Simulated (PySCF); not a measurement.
(HZn-mu-OMe)2, C2H8O2Zn2 (singlet state).
Cartesian coordinates in Å at the PBE0-D3(BJ)/def2-SVP level; atoms count from 1:
```
atom  x, y, z in Å
Zn1    0.9796    0.0444    1.1137
H2     2.0147    0.1082    2.2547
O3     0.8785   -0.4930   -0.7505
C4     1.8739   -0.9328   -1.6224
Zn5   -0.9930   -0.0995   -1.0886
H6    -2.0200   -0.1697   -2.2368
O7    -0.8996    0.4044    0.7852
C8    -1.8724    0.9540    1.6202
H9     1.4608   -1.6009   -2.3995
H10    2.6555   -1.4997   -1.0852
H11    2.3734   -0.0926   -2.1417
H12   -2.8787    0.5713    1.3713
H13   -1.6804    0.7045    2.6794
H14   -1.9118    2.0577    1.5435
```

Theory: PBE0-D3(BJ)/def2-SVP geometry optimisation, gas phase (PySCF).

Masses are those of the commonest isotopes; rigid-rotor values at the optimised geometry. The values belong to one conformer.

Problem. What are A, B and C (cm⁻¹)?

Solution. Ia = 279.02, Ib = 304.93, Ic = 577.42 u·Å²; 505379 MHz·u·Å²/I gives 1811, 1657 and 875.2 MHz, that is A = 0.06042, B = 0.05528, C = 0.02919 cm⁻¹.

Problem. Classify the top.

Solution. An asymmetric top. Ray's parameter κ = (2B − A − C)/(A − C) = 0.671; −1 is the prolate and +1 the oblate limit.

Problem. Is it planar, by Δ = Ic − Ia − Ib?

Solution. Not planar: Δ = Ic − Ia − Ib = -6.53 u·Å². For a rigid frame Δ = −2 Σ m c², so Σ m c² = 3.27 u·Å² lies off the ab plane: 3.22 from hydrogen and 0.05 from heavier atoms. The atom farthest from that plane is 1.08 Å away.

Problem. Which lines would a microwave search look for?

Solution. The dipole components are |μa| = 0.00 D, |μb| = 0.03 D, |μc| = 0.11 D. Intensities carry the squares of the components, which stand as 0.00 : 0.05 : 1.00 (a : b : c). Some lines, for components of 0.1 D or more:

| type | branch | J(Ka,Kc) | MHz | lower level (cm⁻¹) |
| --- | --- | --- | --- | --- |
| c | Q | 2(2,1) ← 2(1,1) | 462 | 0.311 |
| c | Q | 3(3,1) ← 3(2,1) | 921 | 0.651 |
| c | R | 1(1,0) ← 0(0,0) | 3469 | 0.000 |
| c | R | 2(1,1) ← 1(0,1) | 6783 | 0.084 |
| c | R | 2(2,0) ← 1(1,0) | 6958 | 0.116 |
| c | R | 2(2,1) ← 1(1,1) | 7091 | 0.090 |
| c | R | 3(2,1) ← 2(1,1) | 10189 | 0.311 |
| c | R | 3(1,2) ← 2(0,2) | 10326 | 0.232 |
| c | R | 3(2,2) ← 2(1,2) | 10406 | 0.232 |
| c | R | 3(3,0) ← 2(2,0) | 10486 | 0.348 |
| c | R | 3(3,1) ← 2(2,1) | 10649 | 0.326 |

PBE0-D3(BJ)/def2-SVP frequencies: not computed here. Zero-point vibration and centrifugal distortion are left out. A rigid rotor knows nothing of internal rotation, which can split or shift real lines.

The PBE0-D3(BJ)/def2-SVP geometry optimisation behind this (14 atoms in its input) took 4.2 min of wall time on one thread of Intel Xeon at 2.5 GHz, with a peak memory of 0.67 GiB. The host was shared, so the time is rough.
